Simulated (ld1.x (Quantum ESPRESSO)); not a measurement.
# Building the PAW potential for Pm (PBE, scalar-relativistic).

- Element: promethium (Pm)
- Generator: ld1.x (Quantum ESPRESSO) 7.5
- Type: PAW
- Functional: PBE
- Relativity: scalar-relativistic
- Frozen core: [Kr] 4d10
- Valence charge: 15
- Reference configuration: 4f4 5s2 5p6 5d0 6s0 6p0 (charge +3)
- Partial waves: 5s (bound): rcut 1.75, rcutus 2.25 bohr; 6s (bound, empty): rcut 1.75, rcutus 2.25 bohr; 5p (bound): rcut 2.05, rcutus 2.45 bohr; 6p (bound, empty): rcut 2.05, rcutus 2.45 bohr; 5d (bound, empty): rcut 3.00, rcutus 3.35 bohr; 5d channel at -0.15 Ry: rcut 3.00, rcutus 3.35 bohr; 4f (bound): rcut 1.60, rcutus 1.75 bohr; 4f channel at -0.3 Ry: rcut 1.60, rcutus 1.75 bohr
- Local potential: all-electron potential smoothed inside 1.65 bohr (lloc = -1)
- Core correction: Bessel-smoothed model core inside 1.40 bohr
- Augmentation charge: BESSEL, radius 1.80 bohr

All-electron outer shells of the reference configuration (PBE, scalar-relativistic, ld1.x):

```tsv
shell	level (eV)	outermost node (bohr)	outermost maximum (bohr)
4p	-267.83	0.31	0.58
4d	-153.60	0.29	0.60
5s	-69.27	0.70	1.27
5p	-49.04	0.75	1.44
4f	-31.65	–	0.62
5d	-24.30	0.85	1.89
6s	-21.64	1.65	3.01
6p	-16.66	1.91	3.50
```

What the tests gave:

| Item | Value |
| --- | --- |
| Configuration tests | test run stopped at test 1 of 7 (negative rho) |
| Lowest eigenvalue of the overlap operator | -2378.59 (s channel); it is negative, so in a basis up to 400 Ry S is not positive definite and the file is unfit for use |

The ghost test of this file was not conclusive. Its overlap operator is not positive definite in a basis up to 400 Ry (lowest eigenvalue s -2378.59, p -0.02), so the file is unfit for use: the generalised eigenproblem breaks down once the basis is large enough, and its test numbers describe a broken file.

Generation and tests took about 1.5 s on one core of a shared server CPU.
